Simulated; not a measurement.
Results of a calculation; reference values are marked as such.
Exchange energies: the exact (Fock) value of the Kohn-Sham orbitals and density-functional approximations, as 100 (|E| - |E exact|)/|E exact|, negative where the magnitude is too small. Species: B4+ 1s1; Rg [Rn] 5f14 6d10 7s1; Au+ [Xe] 4f14 5d10. Level of theory: non-relativistic Kohn-Sham, PBE, spin-polarised, spherical densities, point nucleus (a radial shooting solver on a logarithmic mesh with Libxc functionals). Every spin shell is full or empty, so the densities are truly spherical. Functionals are evaluated on that one density, not self-consistently.

| functional | B4+ | Rg | Au+ |
|---|---|---|---|
| exact (hartree) | -1.55628 | -586.915 | -337.972 |
| LDA | -14.19 | -3.29 | -3.80 |
| B88 | -0.80 | +0.02 | +0.09 |
| RPBE | -0.32 | -0.26 | -0.20 |
| WC | -3.97 | -0.56 | -0.60 |
| SOGGA | -6.49 | -1.60 | -1.79 |
| EV93 | +3.81 | -0.61 | -0.48 |
| APBE | -0.47 | +0.15 | +0.27 |
| revTPSS | +0.04 | -0.90 | -0.88 |
| SCAN | +0.04 | -0.06 | +0.07 |
| Tao-Mo | +0.06 | -0.84 | -0.81 |
| TASK | +0.04 | -1.62 | -1.82 |

Timing: 3 timed runs behind this needed 0.1 to 0.54 s of wall time each, on one thread (processor not recorded).
